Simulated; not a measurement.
A nudged elastic band was laid between two geometries of FH3Sn + H2 (7 atoms, charge 0, multiplicity 1).

Level of theory: RKS r2SCANh-D4/def2-TZVP.

```json
{
 "movable images": "5",
 "climbing image": "yes",
 "spring": "5.0 eV/Å²",
 "optimiser": "quadratic models (default)",
 "start path": "through a guess of the saddle point",
 "force threshold": "0.05 eV/Å",
 "iteration limit": "60",
 "end points": "relaxed"
}
```

First end point:

```xyz
7
Properties=species:S:1:pos:R:3
Sn -1.041 -0.058 -0.228
F 0.052 1.474 0.186
H -0.314 -0.746 -1.598
H -0.963 -1.029 1.161
H -2.578 0.599 -0.524
H 2.228 0.198 0.498
H 2.615 -0.438 0.505
```

Last end point:

```xyz
7
Properties=species:S:1:pos:R:3
Sn -0.576 -0.581 -0.424
F 1.270 1.758 1.403
H -0.790 -1.780 -1.607
H -0.969 -1.175 1.113
H -1.474 0.805 -0.800
H 1.452 1.134 0.742
H 1.087 -0.160 -0.427
```

Question: What changes between the two ends?

Answer: Bonds broken: Sn1–F2, H6–H7. Bonds formed: Sn1–H7, F2–H6. FH3Sn + H2 becomes FH + H4Sn.

Question: What energy profile does the band end with?

Answer: The forces met the threshold. The highest image is number 4 of 0 to 6, 34.7 kcal/mol above the first end and 26.0 kcal/mol above the last; the last end lies 8.7 kcal/mol above the first. A vibrational analysis at the climbing image gives one clearly imaginary mode, 1063i cm⁻¹: a first-order saddle point. The orbitals stay closed-shell, which can raise the energy where a bond breaks towards radicals; this wasn't checked here.

```tsv
image	path coordinate (Å)	energy (kcal/mol)	Sn1–F2 (Å)	H6–H7 (Å)	Sn1–H7 (Å)
0	0.00	0.0	1.93	0.74	3.75
1	0.72	0.2	1.93	0.74	3.63
2	1.45	2.6	1.93	0.74	3.03
3	2.17	13.7	1.97	0.76	2.47
4	2.89	34.7	2.21	0.96	2.01
5	3.69	13.3	2.80	1.45	1.75
6	4.49	8.7	3.50	1.78	1.72
```

Question: What is the geometry of the highest image?

Answer: 
```xyz
7
Properties=species:S:1:pos:R:3
Sn -0.530 -0.253 -0.177
F 0.548 1.340 0.912
H -0.298 -1.319 -1.499
H -0.937 -1.095 1.231
H -1.567 0.991 -0.673
H 1.306 0.554 0.374
H 1.478 -0.219 -0.168
```

Question: What are the harmonic wavenumbers there?

Answer: 1063i, 66, 430, 539, 630, 707, 731, 769, 972, 1172, 1615, 1915, 1986, 2007, 2013 cm⁻¹.

Run time: 3.5 min on 4 threads of Arm Neoverse N1 (shared host), peak memory 0.22 GiB.
